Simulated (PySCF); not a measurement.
Cost against size for one kind of job: PBE0-D3(BJ)/def2-SVP geometry optimisation, gas phase in PySCF; work: geometry optimisation from a GFN2-xTB start shaken at random. Hardware: one thread of an Arm Neoverse V1, no GPU (shared host). Other jobs ran on the host; a repeat could differ by tens of per cent or more. Peak memory is the resident size of the whole Python process, interpreter and libraries included.

```csv
species (SMILES),atoms,electrons,basis functions,SCF cycles,gradient evaluations,wall time,peak memory
[H]/N=C\C#N,6,28,66,63,8,8.3 s,0.29 GiB
O=CN1CCOCC1,17,62,157,88,12,2.2 min,0.72 GiB
C[NH][Ge]([CH3])([CH3])[CH3],19,76,167,42,7,98 s,0.69 GiB
[PH3]->[Hf](<-[PH3])([Cl])([Cl])([Cl])[Cl],13,176,170,90,13,5.5 min,0.78 GiB
B[c-]12->[Hf+]345([Cl])([Cl])([Cl])<-[cH]([cH]->3[cH]->41)[cH]->52,16,164,200,87,12,?,?
```

Problem. Estimate the withheld figures.

Solution. `B[c-]12->[Hf+]345([Cl])([Cl])([Cl])<-[cH]([cH]->3[cH]->41)[cH]->52`: 7.1 min, 0.98 GiB.

Problem. With all rows, how does the wall time grow with the number of basis functions N?

Solution. A straight line through log(time) against log(N) has slope 3.4 between N = 66 and 200, and the rows scatter about it by a factor of about 1.6 (standard error of the fit). This is a fit to these rows, whose iteration counts differ, not the method's formal scaling.

Problem. Which species took longest, and how many times the shortest run?

Solution. `B[c-]12->[Hf+]345([Cl])([Cl])([Cl])<-[cH]([cH]->3[cH]->41)[cH]->52`, at 7.1 min: about 51 times the shortest (8.3 s).
